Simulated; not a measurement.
Reaction (formal exchange of groups at a Zr–N bond): `[CH3][Zr]([NH2])([F])[F]` + CH₄ → `[CH3][Zr]([CH3])([F])[F]` + NH₃

Calculated with an electronic-structure code (gas phase, PBE0-D4/def2-TZVP geometries, no zero-point term in ΔE). CCSD(T)/CBS is the MP2 limit (def2-TZVPP, def2-QZVPP) plus CCSD(T) − MP2 in def2-TZVPP, frozen cores. This one scheme is used for every species. DFT in def2-TZVPP. Elements past krypton have def2 core potentials. For Zr outer-core shells are correlated without core-valence functions, which leaves a few kJ/mol of doubt a bond. Each species was taken in one conformer, which may not be the lowest.

| level | ΔE (kcal/mol) |
| --- | --- |
| BLYP-D4 | 29.4 |
| MP2/CBS(def2) | 28.8 |

**Question.** What does CCSD(T)/CBS give? (Best estimate.)

**Answer.** The calculation gave: +28.2 kcal/mol. The listed levels differ from it by 1.2, 0.6 kcal/mol.

**Question.** What do rigid-rotor, harmonic-oscillator terms from PBE0-D4/def2-TZVP frequencies (298.15 K, 1 bar) make of the CCSD(T)/CBS value? (Estimate.)

**Answer.** Computed: ΔZPE = -0.7 kcal/mol, ΔH = +27.8 kcal/mol, ΔS = 33 J/(mol·K), ΔG = +25.5 kcal/mol. Modes under 50 cm⁻¹ make the entropy rough.

Largest T1 diagnostic among the species: 0.016.

Leaving LDA and LC-ωPBE aside and taking each functional with its dispersion term where it has one, the values, not all of them listed here, spread over 1.8 kcal/mol, from HSE06-D4 to CAM-B3LYP-D4. At CCSD(T), def2-SVP lies +4.8 kcal/mol from the extrapolated value and def2-TZVPP +0.6 kcal/mol.

CCSD(T)/CBS has its own doubt, a few kJ/mol and more with outer-core shells, so smaller differences from it don't rank the levels.

Wall times of runs on species here (4 to 11 atoms): BLYP-D4/def2-TZVPP single point (4 runs), 0.25 to 2.6 s each on 2 to 4 threads; LC-wPBE/def2-TZVPP single point (3 runs), 0.75 to 3.1 s each on 2 to 4 threads; MP2/def2-QZVPP single point (2 runs), 18 to 21 s each on 4 threads; CCSD(T)/def2-TZVPP single point (4 runs), 0.55 s to 6 min each on 2 to 4 threads. They ran on various AMD EPYC and Arm Neoverse processors (where recorded). Some hosts were shared, and the program was a development build.
